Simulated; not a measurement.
Cm III, configuration [Rn] 5f8 (the NIST ground configuration).

Calculated with a radial shooting solver on a logarithmic mesh with Libxc functionals: non-relativistic Kohn-Sham, PBEsol, spin-unpolarised, spherical densities, point nucleus; relativity is left out, which matters for an element this heavy.

Energy parts (eV):
| part | energy |
|---|---|
| total | -772564.52 |
| kinetic | 772401.99 |
| electron-nucleus | -1832107.36 |
| Hartree | 299690.37 |
| exchange-correlation | -12549.53 |

Orbitals (lengths in bohr, moments of r in powers of bohr; <r^-3> diverges for s and p1/2; r(90%) holds 90 % of the orbital's charge):
[
 {"orbital": "1s", "occ.": "2", "eigenvalue (eV)": "-109727.9", "<r^2>": "0.0003313", "<r^4>": "2.762e-07", "<r^-3>": "-", "r(90%)": "0.0280"},
 {"orbital": "2s", "occ.": "2", "eigenvalue (eV)": "-19204.47", "<r^2>": "0.005071", "<r^4>": "0.00004291", "<r^-3>": "-", "r(90%)": "0.101"},
 {"orbital": "2p", "occ.": "6", "eigenvalue (eV)": "-18609.55", "<r^2>": "0.003718", "<r^4>": "0.00002652", "<r^-3>": "32130", "r(90%)": "0.0894"},
 {"orbital": "3s", "occ.": "2", "eigenvalue (eV)": "-4913.050", "<r^2>": "0.03036", "<r^4>": "0.001362", "<r^-3>": "-", "r(90%)": "0.238"},
 {"orbital": "3p", "occ.": "6", "eigenvalue (eV)": "-4618.992", "<r^2>": "0.02763", "<r^4>": "0.001176", "<r^-3>": "7341", "r(90%)": "0.230"},
 {"orbital": "3d", "occ.": "10", "eigenvalue (eV)": "-4069.074", "<r^2>": "0.02081", "<r^4>": "0.0007434", "<r^-3>": "1343", "r(90%)": "0.206"},
 {"orbital": "4s", "occ.": "2", "eigenvalue (eV)": "-1272.233", "<r^2>": "0.1345", "<r^4>": "0.02554", "<r^-3>": "-", "r(90%)": "0.492"},
 {"orbital": "4p", "occ.": "6", "eigenvalue (eV)": "-1134.409", "<r^2>": "0.1343", "<r^4>": "0.02602", "<r^-3>": "1935", "r(90%)": "0.495"},
 {"orbital": "4d", "occ.": "10", "eigenvalue (eV)": "-876.7201", "<r^2>": "0.1318", "<r^4>": "0.02641", "<r^-3>": "326.9", "r(90%)": "0.499"},
 {"orbital": "4f", "occ.": "14", "eigenvalue (eV)": "-517.8753", "<r^2>": "0.1208", "<r^4>": "0.02532", "<r^-3>": "86.21", "r(90%)": "0.495"},
 {"orbital": "5s", "occ.": "2", "eigenvalue (eV)": "-284.7345", "<r^2>": "0.5559", "<r^4>": "0.4316", "<r^-3>": "-", "r(90%)": "0.993"},
 {"orbital": "5p", "occ.": "6", "eigenvalue (eV)": "-229.9094", "<r^2>": "0.6025", "<r^4>": "0.5165", "<r^-3>": "479.0", "r(90%)": "1.04"},
 {"orbital": "5d", "occ.": "10", "eigenvalue (eV)": "-133.3209", "<r^2>": "0.7400", "<r^4>": "0.8228", "<r^-3>": "68.03", "r(90%)": "1.17"},
 {"orbital": "6s", "occ.": "2", "eigenvalue (eV)": "-49.0043", "<r^2>": "2.866", "<r^4>": "11.87", "<r^-3>": "-", "r(90%)": "2.28"},
 {"orbital": "6p", "occ.": "6", "eigenvalue (eV)": "-34.1270", "<r^2>": "3.661", "<r^4>": "20.03", "<r^-3>": "70.26", "r(90%)": "2.61"},
 {"orbital": "5f", "occ.": "8", "eigenvalue (eV)": "-22.7085", "<r^2>": "1.619", "<r^4>": "5.422", "<r^-3>": "9.380", "r(90%)": "1.84"},
 {"orbital": "6d", "occ.": "0", "eigenvalue (eV)": "-13.7966", "<r^2>": "7.893", "<r^4>": "103.1", "<r^-3>": "4.987", "r(90%)": "3.95"},
 {"orbital": "7s", "occ.": "0", "eigenvalue (eV)": "-12.2858", "<r^2>": "16.83", "<r^4>": "403.2", "<r^-3>": "-", "r(90%)": "5.52"}
]

The highest occupied level is 5f at -22.709 eV. Summed over all electrons, <r^2> = 57.33 bohr^2, which gives a Langevin (diamagnetic) susceptibility term of -45.4 x 10^-6 cm^3/mol. The electron density at the nucleus is 6.392e+05 e/bohr^3. Virial ratio -V/T = 2.00021. For comparison, the ionisation energy in NIST's Atomic Spectra Database is 20.1 eV (semi-empirical). In exact Kohn-Sham theory the highest level is minus the ionisation energy, but local and semilocal functionals leave it too shallow, through self-interaction and a potential that decays too fast; potentials with the right tail come closer. The density falls to 0.001 e/bohr^3 at r = 3.66 bohr.

Beside tabulated values, note that spin-unpolarised runs miss the spin-polarisation part of the exchange energy of open shells.

Cost: the run behind this needed 0.17 s of wall time on one thread (processor not recorded).
